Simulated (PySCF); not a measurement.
Geometries of 2 isomers of C3H7BO2, from PBE0-D3(BJ)/def2-SVP geometry optimisation, gas phase (PySCF). One conformer each, no zero-point energy, no frequencies.

Question: Which is lower in electronic energy at this level?
A.
```xyz
13
angstrom
C      2.190    0.293    0.452
B      0.675    0.079    0.142
O      0.214   -0.642   -0.926
C     -1.201   -0.617   -0.916
C     -1.576    0.238    0.314
O     -0.340    0.605    0.896
H      2.353    0.640    1.481
H      2.765   -0.630    0.285
H      2.604    1.053   -0.231
H     -1.586   -1.647   -0.846
H     -1.568   -0.183   -1.860
H     -2.139    1.146    0.041
H     -2.178   -0.320    1.049
```
B.
```xyz
13
angstrom
O      1.067    1.604   -0.185
B      1.172    0.246   -0.216
O      2.409   -0.292   -0.450
C     -0.113   -0.608    0.014
C     -1.438   -0.076   -0.494
C     -1.171   -0.088    0.967
H      1.919    2.026   -0.339
H      2.398   -1.252   -0.456
H     -0.011   -1.699   -0.013
H     -1.422    0.888   -1.010
H     -2.151   -0.798   -0.900
H     -0.972    0.868    1.459
H     -1.696   -0.818    1.587
```

Answer: A. That is `CB1OCCO1`, 3.4 kcal/mol below the other.

```
    SMILES                    atoms numbered as above      E (Eh)  relative (kcal/mol)  relative (kJ/mol)  dipole (D)
  CB1OCCO1     [CH3:1][B:2]1[O:3][CH2:4][CH2:5][O:6]1  -293.38426                  0.0                0.0        1.72
OB(O)C1CC1  [OH:1][B:2]([OH:3])[CH:4]1[CH2:5][CH2:6]1  -293.37885                  3.4               14.2        1.37
```

As drawn, the higher has a three-membered ring and an O–H bond, which the lower lacks.

Of two timed runs behind this (PBE0-D3(BJ)/def2-SVP geometry optimisation; inputs of 13 atoms), the shorter needed 22 s of wall time and the longer 23 s, on one thread of Arm Neoverse V2 or Intel Xeon Platinum 8488C. The hosts were shared with other jobs, which can slow a run.
